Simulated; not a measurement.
Reactions of CH$_{9}$NSiSn, SMILES `C[SiH2][NH][SnH3]`.

Calculated with an electronic-structure code (gas phase, PBE0-D4/def2-TZVP geometries, no zero-point term in ΔE). CCSD(T)/CBS is the MP2 limit (def2-TZVPP, def2-QZVPP) plus CCSD(T) − MP2 in def2-TZVPP, frozen cores. This one scheme is used for every species. Functionals use def2-TZVPP. Elements past krypton have def2 core potentials. For Sn, Ti outer-core shells are correlated without core-valence functions, which leaves a few kJ/mol of doubt a bond. Scalar relativity is left out up to krypton. Each species was taken in one conformer, which may not be the lowest.

| reaction | CCSD(T)/CBS(def2) (kJ/mol) |
| --- | --- |
| `C[SiH2][NH][SnH3]` + `N[SiH](O)O` → `CO[SiH](N)O` + `[SiH3][NH][SnH3]` | 105 |
| `C[SiH2][NH][SnH3]` + `N#CCF` → `N#[C][SnH3]` + `C[SiH2]NCF` | ? |
| `C[SiH2][NH][SnH3]` + H₂ → `[SnH4]` + `C[SiH2]N` | -7 |
| `C[SiH2][NH][SnH3]` + PH₃ → `C[SiH2]P` + `[NH2][SnH3]` | ? |
| `C[SiH2][NH][SnH3]` + `[NH2][ZnH]` → `C[SiH2][NH][ZnH]` + `[NH2][SnH3]` | -3 |
| `C[SiH2][NH][SnH3]` + `CBN` → `C[SiH2]BN` + `C[NH][SnH3]` | 174 |
| `C[SiH2][NH][SnH3]` + `CO[SiH](O)Cl` → `CO[SiH](Cl)OC` + `[SiH3][NH][SnH3]` | 107 |
| `C[SiH2][NH][SnH3]` + `CSS` → `CS[S][SnH3]` + `C[SiH2]N` | -56 |
| `C[SiH2][NH][SnH3]` + `C[SiH](F)F` → `C[Si](F)(F)[SnH3]` + `C[SiH2]N` | -2 |
| `C[SiH2][NH][SnH3]` + `[SH][Ti]([Cl])([Cl])[Cl]` → `C[SiH2][S][Ti]([Cl])([Cl])[Cl]` + `[NH2][SnH3]` | ? |

Q: Fill in the missing values. (Estimate.)

A: The calculation gave: `C[SiH2][NH][SnH3]` + `N#CCF` → `N#[C][SnH3]` + `C[SiH2]NCF`: -19.0 kJ/mol; `C[SiH2][NH][SnH3]` + PH₃ → `C[SiH2]P` + `[NH2][SnH3]`: +44.3 kJ/mol; `C[SiH2][NH][SnH3]` + `[SH][Ti]([Cl])([Cl])[Cl]` → `C[SiH2][S][Ti]([Cl])([Cl])[Cl]` + `[NH2][SnH3]`: -20.8 kJ/mol.

Largest T1 diagnostic: 0.026, for `[SH][Ti]([Cl])([Cl])[Cl]`, so its coupled-cluster energy is less sure.

Wall times of runs on species here (2 to 13 atoms): PBE0-D4/def2-TZVPP single point (26 runs), 0.05 to 14 s each on 2 to 4 threads, plus one NVIDIA H100 GPU for 2 of the runs; PBE0-D4/def2-TZVP vibrational analysis (21 runs), 0.15 s to 3.7 min each on 2 to 4 threads, plus one NVIDIA H100 GPU for one of the runs. They ran on various AMD EPYC, Arm Neoverse and Intel Xeon processors (where recorded). Some hosts and some GPUs were shared with other jobs. The program was a development build.
